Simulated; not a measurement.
Values are calculated unless marked as measured or tabulated.
Species: He I. Configuration: [He].

Level of theory: scalar-relativistic Kohn-Sham, LDA (Slater exchange, Perdew-Wang correlation), spin-polarised, spherical densities, finite nucleus; Gaussian nuclear charge, rms radius 1.6755 fm (a radial shooting solver on a logarithmic mesh with Libxc functionals).

Energy parts (hartree):
| part | energy |
|---|---|
| total | -2.83459 |
| kinetic | 2.76776 |
| electron-nucleus | -6.62544 |
| Hartree | 1.99597 |
| exchange-correlation | -0.97288 |

Orbitals (lengths in bohr, moments of r in powers of bohr; r(max) is where P^2 peaks):
| orbital | occ. | eigenvalue (hartree) | <r^4> | r(max) |
|---|---|---|---|---|
| 1s | 2 | -0.57027 | 4.831 | 0.5696 |

The highest occupied level is 1s at -15.518 eV. The density falls to 0.001 e/bohr^3 at r = 2.57 bohr.

Run time: the calculation behind this took 3.2 s of wall time on one thread (processor not recorded).
